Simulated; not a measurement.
Reaction (formal exchange of groups at a B–Si bond): `Cl[SiH2]B1CN1` + SiH₄ → `[SiH3]B1CN1` + `[SiH3]Cl`

Program: an electronic-structure code. Geometries: PBE0-D4/def2-TZVP. ΔE: electronic, gas phase. CBS: MP2 limit from def2 TZ/QZ plus the TZ coupled-cluster correction, frozen cores. This one scheme is used for every species. Functionals use def2-TZVPP. One conformer a species, not always the lowest.

```csv
level,ΔE (eV)
r2SCAN0-D4,0.00
BHLYP-D4,0.01
ωB97M-V,0.00
revPBE,-0.01
PBE0,-0.01
r2SCAN0,-0.01
BHLYP,-0.01
CCSD/def2-TZVPP,0.00
```

**Question.** What does CCSD(T)/CBS give? (Best estimate.)

**Answer.** The calculation gave: 0.00 eV. The listed levels differ from it by 0.00, 0.01, 0.00, -0.01, -0.01, -0.01, -0.01, 0.00 eV.

Largest T1 diagnostic among the species: 0.014.

Leaving LDA and LC-ωPBE aside and taking each functional with its dispersion term where it has one, the values, not all of them listed here, spread over 0.03 eV, from PBE-QIDH to BLYP-D4.

CCSD(T)/CBS has its own doubt, a few kJ/mol and more with outer-core shells, so smaller differences from it don't rank the levels.

Wall times of runs on species here (5 to 10 atoms): BLYP-D4/def2-TZVPP single point (4 runs), 0.5 to 2.7 s each; PBE0-D4/def2-TZVP vibrational analysis (4 runs), 9 s to 2.4 min each. They ran on 2 to 4 threads of Arm Neoverse V1 (where recorded). Some hosts were shared with other jobs. The program was a development build.
